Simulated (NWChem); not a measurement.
```csv
,SMILES,formula,geometry optimised at
A,[OH][Cr](=[S])(=[S])[Cl],CrHS2OCl,PBE-D3(BJ)/def2-SVP
B,NBF,BNH3F,B3LYP/6-31G* (spherical d)
C,[GeH3][O][GeH3],Ge2H6O,B3LYP/6-31G* (spherical d)
D,[SeH][Be][F],BeHSeF,B3LYP/6-31G* (spherical d)
```

Task: Rank by dipole moment, lowest first, as NWChem gives it at LDA (Slater exchange, PW92)/6-31G*. Flexible species stand in one conformer each, which need not be the lowest.

Result: D (0.76 D), C (1.14 D), A (2.08 D), B (2.47 D)
